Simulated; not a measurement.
All-electron atom: Fr I in [Rn] 7p1 (not the ground configuration).

Calculated with a radial shooting solver on a logarithmic mesh with Libxc functionals: Dirac Kohn-Sham, PBE, spin-unpolarised, spherical densities, point nucleus; open shells fill j = l - 1/2 first.

Energy parts (eV):
total: -662017.65
kinetic: 789966.39
electron-nucleus: -1691029.01
Hartree: 250826.85
exchange-correlation: -11781.88

Orbitals (lengths in bohr, moments of r in powers of bohr):
\begin{tabular}{lrrrrr}
orbital & occ. & eigenvalue (eV) & <r> & <r^2> & <r^4> \\ \hline
1s1/2 & 2 & -101212.6 & 0.01479 & 0.0003051 & 2.618e-07 \\
2s1/2 & 2 & -18497.04 & 0.06144 & 0.004539 & 0.00003655 \\
2p1/2 & 2 & -17798.72 & 0.05011 & 0.003164 & 0.00002126 \\
2p3/2 & 4 & -14888.48 & 0.05967 & 0.004337 & 0.00003695 \\
3s1/2 & 2 & -4562.450 & 0.1598 & 0.02936 & 0.001308 \\
3p1/2 & 2 & -4246.634 & 0.1506 & 0.02654 & 0.001122 \\
3p3/2 & 4 & -3586.239 & 0.1679 & 0.03276 & 0.001681 \\
3d3/2 & 4 & -3077.761 & 0.1453 & 0.02477 & 0.001082 \\
3d5/2 & 6 & -2940.219 & 0.1505 & 0.02644 & 0.001218 \\
4s1/2 & 2 & -1104.451 & 0.3499 & 0.1383 & 0.02751 \\
4p1/2 & 2 & -964.8932 & 0.3495 & 0.1392 & 0.02851 \\
4p3/2 & 4 & -797.8373 & 0.3849 & 0.1684 & 0.04156 \\
4d3/2 & 4 & -573.1778 & 0.3850 & 0.1710 & 0.04556 \\
4d5/2 & 6 & -542.1127 & 0.3960 & 0.1807 & 0.05075 \\
4f5/2 & 6 & -248.4536 & 0.3945 & 0.1839 & 0.06266 \\
4f7/2 & 8 & -240.8357 & 0.4002 & 0.1892 & 0.06619 \\
5s1/2 & 2 & -221.9601 & 0.7505 & 0.6301 & 0.5621 \\
5p1/2 & 2 & -170.7981 & 0.7893 & 0.7004 & 0.7095 \\
5p3/2 & 4 & -135.0244 & 0.8719 & 0.8545 & 1.060 \\
5d3/2 & 4 & -61.4114 & 1.017 & 1.181 & 2.186 \\
5d5/2 & 6 & -56.4492 & 1.050 & 1.259 & 2.494 \\
6s1/2 & 2 & -29.4641 & 1.765 & 3.494 & 17.99 \\
6p1/2 & 2 & -16.7417 & 2.049 & 4.751 & 34.93 \\
6p3/2 & 4 & -12.1545 & 2.335 & 6.189 & 60.30 \\
7p1/2 & 1 & -1.3201 & 7.485 & 63.48 & 6310 \\
7p3/2 & 0 & -1.1033 & 8.257 & 76.73 & 9027 \\
\end{tabular}

The highest occupied level is 7p1/2 at -1.320 eV. Summed over all electrons, <r^2> = 129.2 bohr^2, which gives a Langevin (diamagnetic) susceptibility term of -102 x 10^-6 cm^3/mol.

The calculation behind this took 0.25 s of wall time on one thread (processor not recorded).
